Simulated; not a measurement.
Gas-phase electronic energies from the program, PBE0-D4/def2-TZVP geometries. CBS: MP2 limit from def2 TZ/QZ plus the TZ coupled-cluster correction, frozen cores. This one scheme is used for every species. One conformer a species, not always the lowest.

Consider the ligand exchange at a B–C bond: `BCBCl` + `N#CO` → `BOC#N` + `CBCl`.

`BCBCl`:

Z-matrix (Å, degrees):
```
C
B 1 1.549
B 1 1.554 2 108.2
H 1 1.089 2 114.0 3 128.9
H 1 1.104 2 103.3 3 -109.9
Cl 2 1.749 1 121.1 3 -111.6
H 2 1.193 1 122.5 3 66.9
H 3 1.197 1 119.8 2 -60.2
H 3 1.196 1 121.2 2 118.9
```

`N#CO`:

```xyz
4

N     0.080   -0.845   -1.375
C     0.129   -0.176   -0.438
O     0.240    0.606    0.582
H    -0.449    0.415    1.232
```

`BOC#N`:

Cartesian coordinates in Å:
```
B -0.746 -0.267 -0.605
O 0.017 0.732 -0.032
C 0.982 0.487 0.787
N 1.854 0.328 1.523
H -0.510 -1.401 -0.336
H -1.597 0.121 -1.337
```

`CBCl`:

Z-matrix (Å, degrees):
```
C
B 1 1.548
H 1 1.097 2 109.5
H 1 1.090 2 114.9 3 123.3
H 1 1.097 2 108.9 3 -114.1
Cl 2 1.750 1 121.7 3 -125.1
H 2 1.194 1 122.7 3 55.2
```

| species | CCSD/CBS(def2) energy (Eh) |
| --- | --- |
| `BCBCl` | -550.42389 |
| `N#CO` | -168.45441 |
| `BOC#N` | -193.86993 |
| `CBCl` | -525.05113 |

Question: Work out ΔE.

Answer: ΔE = (-193.86993) + (-525.05113) − (-550.42389) − (-168.45441) = -0.04276 Eh = -26.8 kcal/mol. CCSD(T)/CBS gives -26.5 kcal/mol.

Largest T1 diagnostic among the species: 0.016.

At CCSD(T), def2-SVP lies −1.9 kcal/mol from the extrapolated value and def2-TZVPP −0.1 kcal/mol. In def2-TZVPP, CCSD(T) changes the Hartree–Fock value by +3.3 kcal/mol (the triples alone add +0.3 kcal/mol) and MP2 changes it by +3.5 kcal/mol. Leaving LDA and LC-ωPBE aside and taking each functional with its dispersion term where it has one, the values, not all of them listed here, spread over 3.9 kcal/mol, from BHLYP-D4 to revPBE-D4.

Wall times of runs on species here (4 to 9 atoms): CCSD(T)/def2-SVP single point (4 runs), 1.1 to 2.9 s each; LC-wPBE/def2-TZVPP single point (3 runs), 1.2 to 3 s each; BHLYP-D4/def2-TZVPP single point (4 runs), 1.6 to 3.4 s each; PBE0-D4/def2-TZVPP single point (4 runs), 1.6 to 3.3 s each; PBE0-D4/def2-TZVP relaxation (4 runs), 9 to 43 s each; PBE0-D4/def2-TZVP vibrational analysis (4 runs), 22 s to 2 min each. They ran on 2 threads of AMD EPYC 7R13 or Arm Neoverse V1 (where recorded). Some hosts were shared with other jobs. The program was a development build.
